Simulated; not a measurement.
A set of 12 reactions (redistribution), with CCSD(T)/CBS values in kJ/mol:

| reaction | ΔE |
| --- | --- |
| `OC([SiH3])S` + `B[SiH](F)Cl` → `OC(S)[SiH2]F` + `B[SiH2]Cl` | -11.5 |
| `C[C](=O)[GeH2][F]` + `OC(F)O[SiH2]F` → `O[CH](F)[GeH2][F]` + `CC(=O)O[SiH2]F` | -28.6 |
| `CC[O][Sn]([F])([O]CC)[O]CC` + `[Cl][InH][I]` → `CC[O][Sn]([Cl])([O]CC)[O]CC` + `[F][InH][I]` | 18.5 |
| `O=CB(S)Cl` + `C[NH][Al]([Cl])[Cl]` → `CNB(S)C=O` + `[Cl][Al]([Cl])[Cl]` | -118.2 |
| `C[NH][GaH2]` + `C[SiH2]NCF` → `C[NH][GaH][CH2]F` + `C[SiH2]N` | -5.2 |
| `C#C[Se]BF` + `[CH3][AlH2]` → `F[BH][AlH2]` + `C#C[Se]C` | 151.4 |
| `[SiH3]OB(S)Cl` + `N[Si]Br` → `NB(S)O[SiH3]` + `Cl[Si]Br` | -28.9 |
| `[Cl][Ga]([Cl])[SeH]` + `[OH][Ti-]1([F])([F])[O]C=CC=[O+]1` → `[Cl][Ga-]1([Cl])[O]C=CC=[O+]1` + `[OH][Ti]([F])([F])[SeH]` | 12.5 |
| `COB(C)O[SiH3]` + `CCS[SiH3]` → `CB(C)O[SiH3]` + `COCS[SiH3]` | 160.1 |
| `C[Se][AlH][OH]` + `C#[C][InH][Cl]` → `C[Se][InH][Cl]` + `C#[C][AlH][OH]` | -36.0 |
| `C[SiH2][SiH2]C=N` + `NC(O)N[SiH3]` → `N=C[SiH2][SiH2]N` + `CC(O)N[SiH3]` | -58.7 |
| `O[SiH](Cl)[SiH](Cl)Cl` + `[OH][Cd][OH]` → `O[Si@@H](Cl)[Si@@H](O)Cl` + `[OH][Cd][Cl]` | -117.3 |

Isolated molecules relaxed with PBE0-D4/def2-TZVP; ΔE leaves out vibrations. CCSD(T)/CBS adds triple-zeta CCSD(T) − MP2 to the extrapolated MP2 energy (def2 sets, frozen cores). This one scheme is used for every species. DFT in def2-TZVPP. B3LYP here is the variant with VWN-RPA as its local correlation; programs differ in this. Elements past krypton have def2 core potentials. For Br, Cd, Ga, Ge, I, In, Se, Sn, Ti outer-core shells are correlated without core-valence functions, which leaves a few kJ/mol of doubt a bond. Scalar relativity is left out up to krypton. Each species was taken in one conformer, which may not be the lowest.

(1) Give the mean, mean absolute and largest difference (level minus CCSD(T)/CBS, kJ/mol) for: PBE-D4, r2SCAN-D4, PBE0-D4, ωB97X-V, ωB97M-V, B2PLYP, PBE, PBE0, B3LYP, SCS-MP2/def2-TZVPP, CCSD/def2-TZVPP, MP2/def2-QZVPP, SCS-MP2/def2-QZVPP, HF/CBS(def2). (Estimate.)

The largest T1 diagnostic in the set is 0.023, for `[OH][Ti-]1([F])([F])[O]C=CC=[O+]1` (customary mark 0.02).

CCSD(T)/CBS is a level of theory with its own doubt, and the functionals carry their triple-zeta basis error, so these figures describe this set and don't rank the functionals.

Answers

(1) The program gave:
| level | mean | mean absolute | largest |
| --- | --- | --- | --- |
| PBE-D4 | 0.7 | 5.4 | 15.3 |
| r2SCAN-D4 | 0.5 | 3.6 | 7.7 |
| PBE0-D4 | -0.3 | 3.2 | 7.8 |
| ωB97X-V | -0.2 | 3.7 | 9.0 |
| ωB97M-V | 0.1 | 2.6 | 6.5 |
| B2PLYP | -0.2 | 2.2 | -11.1 |
| PBE | 1.1 | 4.6 | 12.5 |
| PBE0 | 0.1 | 3.3 | 8.4 |
| B3LYP | -0.4 | 2.9 | -4.8 |
| SCS-MP2/def2-TZVPP | 0.8 | 3.8 | -17.6 |
| CCSD/def2-TZVPP | 0.9 | 3.5 | 6.5 |
| MP2/def2-QZVPP | 0.4 | 3.6 | -14.5 |
| SCS-MP2/def2-QZVPP | 0.1 | 2.8 | -13.0 |
| HF/CBS(def2) | -1.7 | 8.8 | -37.9 |

Wall times of runs on species here (3 to 26 atoms): PBE-D4/def2-TZVPP single point (48 runs), 0.5 to 15 s each on 2 to 11 threads, plus one NVIDIA H100 GPU for 7 of the runs; wB97X-V/def2-TZVPP single point (48 runs), 1.2 to 18 s each on 2 to 11 threads, plus one NVIDIA H100 GPU for 7 of the runs; CCSD(T)/def2-QZVPP single point (5 runs), 8.5 s to 6.2 min each on 2 to 4 threads, plus one NVIDIA H100 GPU for 2 of the runs; PBE0-D4/def2-TZVP vibrational analysis (32 runs), 11 s to 6.6 min each on 2 to 4 threads, plus one NVIDIA H100 GPU for 3 of the runs. They ran on various AMD EPYC, Arm Neoverse and Intel Xeon processors (where recorded). Some hosts and some GPUs were shared, so the times are rough. The program was a development build.
